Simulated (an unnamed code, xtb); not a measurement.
One start relaxed at several levels (xtb for GFN2-xTB, else the unnamed code in def2-TZVP with def2 ECPs; no orbitals frozen; the unnamed code runs restricted): [WH5]+, start shape: trigonal bipyramidal.

```xyz
6

W      0.0000     0.0000     0.0000
H      0.6201     1.3146     1.3837
H     -0.6201    -1.3146    -1.3837
H     -0.1059     1.4764    -1.3551
H     -1.5973    -0.4388     1.1327
H      1.7032    -1.0376     0.2224
```
Charge +1, spin multiplicity 1.

Saddle points are followed down their imaginary modes. Bonds are judged by distance (1.2 times the sum of covalent radii, 1.32 for bridging hydrogen, 1.5 where pieces are held stiffly; atoms across a flat four-ring of two O, N, S or halogen bridges, and doubly bridged s-block atoms, are not joined).

```
level                 first stationary point  lowering from it (kcal/mol)                                                   final structure  point group   W–H bonds (Å)  lowest mode (cm⁻¹)  rough cost (core-s, shared machine)
--------  ----------------------------------  ---------------------------  ----------------------------------------------------------------  -----------  --------------  ------------------  -----------------------------------
GFN2-xTB                             minimum                          0.0                                  same bonds, trigonal bipyramidal          D3h  1.785 to 1.934                 590                                    -
HF        saddle of order 2, 148i, 148i cm⁻¹                          0.9  same bonds, five-coordinate with largest angles of 120° and 120°          C2v  1.637 to 1.690                 260                                   60
MP2                                  minimum                          0.0  same bonds, five-coordinate with largest angles of 120° and 120°          C2v  1.649 to 1.690                 266                                   30
CCSD(T)                              minimum                          0.0  same bonds, five-coordinate with largest angles of 120° and 120°          C2v               ?                   ?                                  300
```

Estimate the withheld CCSD(T) entries.


- CCSD(T), W–H bonds (Å): 1.655 to 1.699
- CCSD(T), lowest mode (cm⁻¹): 300

Spin–orbit coupling is left out, which matters for heavy atoms.
MP2: Another start of this set ends 6.13 kcal/mol lower at this level (five-coordinate with largest angles of 113° and 113°; that end against this one: sorted bond angles differing by up to 50°; C4v).
CCSD(T): Frozen orbitals beyond the core potentials: 0.
